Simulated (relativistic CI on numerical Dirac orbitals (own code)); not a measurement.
**Sensitivity of the levels of Cm LXIII to α and to the nuclear radius**

Computed by Dirac-Coulomb-Breit CI, orbitals from a KLI potential per configuration, derivatives by finite differences, unscaled Slater integrals, QED left out (own radial code, finite nucleus).

Configuration list (outside the closed core [Ar] 3d10): 4s2.4p4, 4s2.4p3.4d, 4s.4p5, 4s2.4p2.4d2, 4p6, 4s2.4p3.4f, 4s.4p4.4d, 4s2.4p2.4f2. Levels of other configurations are missing.

With x = (α/α₀)² − 1 an excitation energy changes as ω = ω₀ + qx; K = 2q/ω₀ is the relative enhancement. Terms are leading LS components, so labels can repeat. The field-shift factor is F = δν/δ⟨r²⟩ for the transition from the lowest level.

Lowest level 4s2.4p4 3P_2.

```
           Level  ω₀ (cm⁻¹)   q (cm⁻¹)       K  F (GHz/fm²)
    4s2.4p4 1S_0     106353       4696  0.0883         6.59
4s2.4p3.4d 3D°_2    1929485     127900   0.133          113
4s2.4p3.4d 3P°_0    1967393     129700   0.132          120
4s2.4p3.4d 3D°_1    1978333     138200    0.14         76.7
4s2.4p3.4d 3F°_3    1980067     131300   0.133          122
4s2.4p3.4d 3F°_4    2572884     779000   0.606          181
4s2.4p3.4d 3D°_2    2632948     809200   0.615         71.1
4s2.4p3.4d 3D°_3    2758936     800800   0.581          168
4s2.4p3.4d 3D°_1    2805880     806000   0.574          147
    4s2.4p4 3P_1    3100860  4.504e+06    2.91        -2860
    4s2.4p4 1D_2    3150753  4.494e+06    2.85        -2860
4s2.4p2.4d2 3F_2    3861892     283000   0.147          151
4s2.4p2.4d2 3P_0    3972917     292000   0.147          147
```

At this charge energies of transitions that change n are usually good to better than 1 %, and those within a shell (Δn = 0) to a few per cent.
